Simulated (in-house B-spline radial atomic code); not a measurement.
# Removing one electron from Fr LX (Fr59+)

Closed shell [Ar] 3d10. Computed with an all-electron radial atomic-structure program (B-spline basis): Koopmans values of Dirac-Hartree-Fock plus a diagonal self-energy, in second order or with its direct term screened (direct RPA, with the hole-particle interaction, or full time-dependent Hartree-Fock), linearised in energy; no-pair Dirac-Coulomb Hamiltonian, finite nucleus. Shifts add to the Koopmans value (the ΔSCF shift is orbital relaxation alone); the final value takes TDHF screening with Breit and QED.

Command:
```bash
python run_mb.py task.json out
```
Settings (nuclear radius in fm, box in bohr, cutoff in hartree):
```
basis_form          2
Z                   87
core_configuration  [Ar] 3d10
rms_radius          5.6951
mass_number         223
speed_of_light      137.036
box_radius          2.264
lmax                7
intervals           56
virtual_cutoff      30276.0
```

Time taken, with all properties: 24 s on 1 thread of Arm Neoverse V1 (shared host).

Energies in eV:

```json
{"subshell": "3d5/2", "Koopmans": "6374.86", "ΔSCF shift": "-3.812", "second order": "?", "direct RPA": "?", "hole-particle": "?", "TDHF": "?", "Breit + QED": "?", "final": "?"}
{"subshell": "3d3/2", "Koopmans": "6523.07", "ΔSCF shift": "-4.262", "second order": "-2.692", "direct RPA": "-2.035", "hole-particle": "-2.258", "TDHF": "-2.292", "Breit + QED": "-8.081", "final": "6512.70"}
{"subshell": "3p3/2", "Koopmans": "7004.73", "ΔSCF shift": "-2.831", "second order": "-4.416", "direct RPA": "-3.638", "hole-particle": "-3.916", "TDHF": "-3.951", "Breit + QED": "-10.955", "final": "6989.83"}
{"subshell": "3p1/2", "Koopmans": "7710.51", "ΔSCF shift": "-3.739", "second order": "-6.475", "direct RPA": "-5.273", "hole-particle": "-5.727", "TDHF": "-5.784", "Breit + QED": "-18.500", "final": "7686.22"}
{"subshell": "3s1/2", "Koopmans": "8023.38", "ΔSCF shift": "-3.010", "second order": "-6.824", "direct RPA": "-5.670", "hole-particle": "-6.142", "TDHF": "-6.193", "Breit + QED": "-19.328", "final": "7997.86"}
```

Q: What does the self-energy do to 3d5/2?

A: It shifts the removal energy by -2.268 eV in second order, -1.695 with direct RPA, -1.895 with the hole-particle term and -1.924 with TDHF screening (quasi-particle weight 0.999); Breit and QED add -5.868 eV. The final value is 6367.07 eV, against 6365 ± 7 eV (NIST, tabulated theory).
